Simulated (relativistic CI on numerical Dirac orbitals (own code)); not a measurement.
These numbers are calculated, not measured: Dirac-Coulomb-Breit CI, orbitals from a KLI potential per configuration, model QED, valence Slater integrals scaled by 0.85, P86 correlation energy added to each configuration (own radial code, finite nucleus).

Configurations in the expansion (outside the closed core [Xe] 4f14 5d10): 6s²6p⁶, 6s²6p⁵6d, 6s²6p⁵7s, 6s²6p⁵7p, 6s²6p⁵8s, 6s²6p⁵7d, 6s²6p⁵5f, 6s²6p⁵8p, 6s²6p⁵9s, 6s²6p⁵6f, 6s²6p⁵8d, 6s²6p⁵9p, 6s²6p⁵5g, 6s²6p⁵7f, 6s6p⁶6d. Double excitations out of closed p, d and f shells are left out; levels of such configurations are missing from the list, as are those of other unlisted configurations, and high levels can miss mixing partners.

For a near-neutral ion this model can misplace configurations by up to about 10,000 cm⁻¹ (more where the count of f electrons changes) and terms by 10 to 25 % of their spread. Rates follow the energies as ν³ (E1, M1) or ν⁵ (E2), so they and the lifetimes can be off by large factors. The fine structure of a lone outer electron comes out too small, for d and f at times inverted, and misplaced configurations move strength between like terms.

Outline of the computed level scheme of Fr II. Lowest level of each configuration: 6s²6p⁶ ¹S0 at 0.0000 eV; 6s²6p⁵7s ³P°2 at 11.1231 eV; 6s²6p⁵6d ³P°0 at 11.9962 eV; 6s²6p⁵7p ³S1 at 13.5950 eV; 6s²6p⁵8s ³P°2 at 16.1623 eV; 6s²6p⁵7d ³P°0 at 16.6675 eV; 6s²6p⁵5f ³D1 at 17.0076 eV; 6s²6p⁵8p ³S1 at 17.0602 eV.

Some strong electric-dipole decays among the lowest 45 levels: 6s²6p⁵6d ³D°1 → 6s²6p⁶ ¹S0 (6.7e+09 s⁻¹); 6s²6p⁵7s ³P°1 → 6s²6p⁶ ¹S0 (1.2e+09 s⁻¹); 6s²6p⁵7d ¹P°1 → 6s²6p⁶ ¹S0 (7.3e+08 s⁻¹); 6s²6p⁵7s ¹P°1 → 6s²6p⁶ ¹S0 (6.3e+08 s⁻¹); 6s²6p⁵6d ³P°1 → 6s²6p⁶ ¹S0 (3.6e+08 s⁻¹); 6s²6p⁵7d ³P°0 → 6s²6p⁵7p ³S1 (2.2e+08 s⁻¹); 6s²6p⁵7p ³D3 → 6s²6p⁵7s ³P°2 (2.0e+08 s⁻¹); 6s²6p⁵7d ³F°4 → 6s²6p⁵7p ³D3 (1.9e+08 s⁻¹).

Rates of lines that live on the mixing of spin multiplicities can be off by large factors.

LS names give the leading component of a level, which can be under half, so a name can repeat, a term be missing and a line seem to break the LS rules.

Run time: the run behind this took 2.2 s of wall time on one thread of Arm Neoverse V2. The host was shared, so the time is rough.
